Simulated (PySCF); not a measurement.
## Correlation energy of Rn⁴⁸⁺ (radon, charge +48)

[Kr] 4d2, high-spin 3F determinant. All numbers are calculated (PySCF 2.14, the spin-free X2C one-electron Hamiltonian (Gaussian nucleus), in an uncontracted even-tempered set (18 s from 6.1 bohr⁻², ratio 2.5; 14 p from 8 bohr⁻², ratio 2.5; 8 d from 8 bohr⁻², ratio 2.5; 4 f from 32 bohr⁻², ratio 2.7; 3 g from 49 bohr⁻², ratio 2.7)). Frozen: [Ar] 3d10; 10 electrons correlated; the 36 highest virtual orbitals of each spin left out.

MP2 pair energies summed by pair of shells (mhartree):

| pair | energy | share (%) |
| --- | --- | --- |
| 4p-4p | -165.95 | 56.1 |
| 4p-4d | -74.44 | 25.2 |
| 4s-4p | -33.16 | 11.2 |
| 4s-4d | -11.44 | 3.9 |
| 4s-4s | -7.91 | 2.7 |
| 4d-4d | -2.79 | 0.9 |

Total MP2 correlation energy: -295.70 mhartree.

At this charge the one-electron X2C treatment keeps the bare 1/r₁₂, with no two-electron picture change or Breit term. The effect here is smaller than on the frozen 1s shell; and a scalar Hamiltonian misses the large spin-orbit splitting of the p shells, which matters for ns² → np² pairs.

Spin-orbit coupling is strong in this species, so the high-spin LS determinant is a model state.
